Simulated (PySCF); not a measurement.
The multiplicity was assumed; other spin states weren't computed.

B3LYP has the VWN-RPA correlation part, as in Gaussian. Delta-SCF ions had no search for a lower state. Excitations are Tamm–Dancoff values on a coarser integration grid. The basis has no diffuse functions, so Rydberg states are missing or too high.

## B4O6 (charge 0, multiplicity 1)

All values below come from B3LYP-D3(BJ)/def2-SVP (PySCF).

```json
{
  "HOMO": "-8.70 eV",
  "dipole_moment": "0.00 D",
  "LUMO": "-3.73 eV",
  "HOMO–LUMO gap": "4.98 eV",
  "S1 excitation (TDA)": "3.68 eV",
  "S1 oscillator strength": "0.000",
  "vertical ionisation energy (Delta-SCF)": "11.19 eV",
  "total_energy": "-550.7091 Ha",
  "cost": "about 120 core-seconds (a rough figure)"
}
```

```xyz
10

B      0.7338     0.7298     0.7250
B      0.7253    -0.7315    -0.7318
B     -0.7321     0.7293    -0.7272
B     -0.7270    -0.7276     0.7341
O      1.6859    -0.0020    -0.0079
O      0.0020     1.6859    -0.0026
O      0.0079     0.0026     1.6859
O     -1.6859     0.0020     0.0079
O     -0.0020    -1.6860     0.0026
O     -0.0079    -0.0026    -1.6859
```
Charge 0, spin multiplicity 1.
